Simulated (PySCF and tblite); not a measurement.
The numbers below are computed, except where a source is named.
CH5Cl2PSi, numbered as in [PH2:1][SiH2:2][CH:3]([Cl:4])[Cl:5].

The ensemble was built from 90 distance-geometry starts (ETKDG and KDG, MMFF94s, GFN2-xTB) and rests on GFN2-xTB geometries. Energies: B3LYP-D3(BJ)/pcSseg-1 (IEF-PCM, dimethylsulfoxide), with GFN2-xTB thermal terms (modes under about 100 cm⁻¹ blended into free rotors). Symmetry numbers and mirror images are counted. Conformers within 2 kcal/mol (GFN2-xTB free energy) were kept, 10 at most. GIAO shieldings: B3LYP/pcSseg-1 (IEF-PCM, dimethylsulfoxide). Shifts are against TMS (¹H), TMS (¹³C), TMS (²⁹Si) at the same level. Run with PySCF (density fitting) and tblite.

Torsions listed: H1–P1–Si2–C3, P1–Si2–C3–Cl4. Of a mirror pair one member is shown.

```csv
conformer,shape,symmetry,E(GFN2) kcal/mol,E(DFT) kcal/mol
1,"48°, -62°",C1 (pair),1.76,0.00
2,"46°, 60°",Cs,1.14,0.07
3,"-82°, 180°",C1 (pair),0.28,0.79
4,"153°, 39°",C1 (pair),0.00,2.59
5,"155°, 155°",C1 (pair),0.55,2.98
```

(1) How much do the weights at 298.15 K and the averaged shift of H3 depend on how the conformers are weighted?

Answers

(1) 
| weighting | 1 (%) | 2 (%) | 3 (%) | 4 (%) | 5 (%) | δ (ppm) | rms dipole (D) |
| --- | --- | --- | --- | --- | --- | --- | --- |
| DFT energy with thermal terms, symmetry and mirror images (full scheme) | 64 | 24 | 12 | 0 | 0 | 6.01 | 2.04 |
| DFT energy with symmetry and mirror images | 58 | 26 | 15 | 1 | 0 | 6.02 | 2.06 |
| bare DFT energy | 46 | 41 | 12 | 1 | 0 | 6.09 | 2.02 |
| GFN2-xTB energy with symmetry and mirror images | 2 | 3 | 29 | 47 | 18 | 6.14 | 2.83 |
| GFN2-xTB free energy | 4 | 5 | 36 | 36 | 18 | 6.11 | 2.78 |
| leading conformer alone | 100 | 0 | 0 | 0 | 0 | 5.90 | 2.01 |
| equal weights | 20 | 20 | 20 | 20 | 20 | 6.11 | 2.60 |
| full scheme, search stopped after three starts | 73 | 27 | 0 | 0 | 0 | 6.02 | 1.96 |

The largest departure from the full scheme, 0.13 ppm, comes with: GFN2-xTB energy with symmetry and mirror images.


Conformer gaps in pcSseg-1 on xTB geometries can be 2 kcal/mol off for S=O, P=O and other polar bonds.

Cost: the calculation behind this (10 atoms in its input) needed 44 s on one thread of Intel Xeon 6975P-C. The host was shared with other jobs.
